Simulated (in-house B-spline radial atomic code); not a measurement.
# Ts: [Rn] 5f14 6d10 7s2 7p5

Method: Dirac-Kohn-Sham BHandHLYP, spherical fractional occupations, Fermi nucleus of rms radius 6.1289 fm. Calculated with a radial B-spline atomic code at the basis-set limit.

Screening seen three ways: the hydrogenic charge with the same mean radius, Z_r = [3n² - l(l+1)]/(2<r>), the one with the same energy, Z_e = n√(-2ε), and Slater's rules. Values are occupation-weighted means over j. An effective charge above Z reflects the relativistic contraction of the inner shells.

```tsv
shell	electrons	ε (eV)	<r> (bohr)	Z_r	Z_e	Slater
1s	2	-216790	0.008989	166.88	126.23	116.70
2s	2	-45188	0.0368	163.06	115.26	112.85
2p	6	-34866	0.0376	132.98	101.24	112.85
3s	2	-12304	0.09838	137.22	90.22	105.75
3p	6	-9506.5	0.1074	116.41	79.30	105.75
3d	10	-7198.5	0.1026	102.33	69.01	95.85
4s	2	-3634.4	0.2113	113.56	65.38	89.25
4p	6	-2709.8	0.2366	97.20	56.45	89.25
4d	10	-1873.4	0.2498	84.05	46.94	77.85
4f	14	-1247.1	0.2365	76.10	38.30	66.45
5s	2	-1006.5	0.4161	90.12	43.00	59.35
5p	6	-689.11	0.4783	76.32	35.58	59.35
5d	10	-386.74	0.5458	63.21	26.66	45.85
6s	2	-216.29	0.8284	65.19	23.92	27.35
5f	14	-147.37	0.6283	50.13	16.46	34.45
6p	6	-121.57	1.013	52.33	17.94	27.35
6d	10	-34.867	1.358	37.54	9.61	13.85
7s	2	-28.055	1.897	38.75	10.05	7.60
7p	5	-8.7654	2.841	25.52	5.62	7.60
```

The least bound orbital is 7p3/2 at -5.84 eV, and it is also the most diffuse (<r> = 3.161 bohr).

Spin-orbit splittings of the orbital energies (j = l + 1/2 above j = l - 1/2 when positive): 2p 14030 eV, 3p 3430 eV, 3d 548.3 eV, 4p 996.1 eV, 4d 152.6 eV, 4f 45.27 eV, 5p 293.6 eV, 5d 40.52 eV, 5f 9.291 eV, 6p 70.05 eV, 6d 6.428 eV, 7p 8.777 eV.

Caution: exact exchange at fractional occupations of open shells leaves self-interaction of up to several eV.

Cost: the calculation behind this took 6.6 s of wall time on one thread (processor not recorded).
